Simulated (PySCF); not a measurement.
# Gas-phase XPS of `FC(F)(F)[SiH2]S`, computed

CH3F3SSi.
Bonds: F1–C2, C2–F3, C2–F4, C2–Si5, Si5–S6. Hydrogens: H7, H8 on Si5; H9 on S6.

Method used: delta-SCF UKS SCAN, pcX-2 on the ionised atom, pcseg-1 elsewhere, spin-free X2C (PySCF). These are vertical core ionisation energies against the vacuum level, from separate self-consistent calculations with and without the core hole.

Q: Give the core binding energies atom by atom.

A: 
```tsv
atom(s)	bonded to	level	binding energy (eV)	2p1/2 (eV)	count
F1/F3/F4	C	F 1s	693.88	–	3
C2	3 F and Si	C 1s	297.68	–	1
Si5	S, C and 2 H	Si 2p3/2	108.11	108.74	1
Si5	S, C and 2 H	Si 1s	1847.88	–	1
S6	H and Si	S 1s	2477.69	–	1
```

Q: Which effective nuclear charge Zeff reproduces each element's mean 1s value in the hydrogen-like formula E = 13.606 eV × Zeff²?

A: C (Z = 6): mean 297.7 eV, Zeff = 4.68, Z − Zeff = 1.32; F (Z = 9): mean 693.9 eV, Zeff = 7.14, Z − Zeff = 1.86; Si (Z = 14): mean 1847.9 eV, Zeff = 11.65, Z − Zeff = 2.35; S (Z = 16): mean 2477.7 eV, Zeff = 13.49, Z − Zeff = 2.51. Means run over the listed sites, weighted by atom count.

One atom of each set of topologically equivalent atoms was ionised and stands for the set; in this conformer not all members are related by symmetry, and their own values weren't computed. Not every level is listed. For 2p shells one spin-free hole was relaxed; a mean-field spin–orbit operator and the ground-state splitting of the three 2p orbitals were then diagonalised within the shell. The shell's mean is (2 × 2p3/2 + 2p1/2)/3, and the degeneracies 2j + 1 give areas of 2:1. 2p1/2 minus 2p3/2 (ligand field included): Si 0.62 eV. Geometry: GFN2-xTB, one conformer, isolated molecule.

The values belong to the conformer `[F:1][C:2]([F:3])([F:4])[SiH2:5][SH:6]`: F1–C2–Si5–S6 -75°, H–S6–Si5–C2 -17°.

Run time: the PySCF run behind this (9 atoms in its input) took 63 s of wall time on one thread of Arm Neoverse N1, with a peak memory of 0.48 GiB. The host was shared, so the time is rough.
